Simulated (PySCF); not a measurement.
SMILES O=COC1OCCO1, C4H6O4

Geometry:
| atom | x (Å) | y (Å) | z (Å) |
| --- | --- | --- | --- |
| O1 | 3.084 | -0.705 | 0.262 |
| C2 | 2.306 | -0.738 | 1.169 |
| O3 | 0.978 | -0.634 | 1.072 |
| C4 | 0.415 | -0.440 | -0.237 |
| O5 | 0.236 | 0.902 | -0.461 |
| C6 | -1.068 | 1.249 | -0.028 |
| C7 | -1.716 | -0.104 | 0.303 |
| O8 | -0.811 | -1.040 | -0.252 |
| H9 | 2.581 | -0.876 | 2.236 |
| H10 | 1.092 | -0.875 | -0.983 |
| H11 | -1.022 | 1.913 | 0.849 |
| H12 | -1.577 | 1.781 | -0.846 |
| H13 | -2.698 | -0.252 | -0.168 |
| H14 | -1.812 | -0.259 | 1.390 |

Computed with quadratic response B3LYP/aug-cc-pVDZ first hyperpolarisability, Taylor convention, gas phase (PySCF 2.14.0). Geometry: PBE0-D3(BJ)/def2-SVP.

(1) Give the tensor of the second harmonic β(−2ω;ω,ω) at 694.3 nm in the axes of these coordinates.

Results:

(1) In au, Taylor convention; rows are the first index (the induced dipole):
|  | xx | yy | zz | xy | xz | yz |
| --- | --- | --- | --- | --- | --- | --- |
| x | -35.6 | +25.5 | +32.3 | +11.1 | -50.5 | +8.0 |
| y | +10.9 | -40.5 | -6.9 | +25.7 | +7.1 | -19.7 |
| z | -47.6 | -19.6 | -138.5 | +6.6 | +32.8 | -7.8 |

Norm of βᵢ = ⅓ Σⱼ (βᵢⱼⱼ + βⱼᵢⱼ + βⱼⱼᵢ): 212.2 au, hyper-Rayleigh value 83.0 au.

Time and hardware: the PySCF run behind this (14 atoms in its input) took 64 s (wall time) on one thread of Arm Neoverse V1, with a peak memory of 0.82 GiB. The host was shared, so the time is rough.
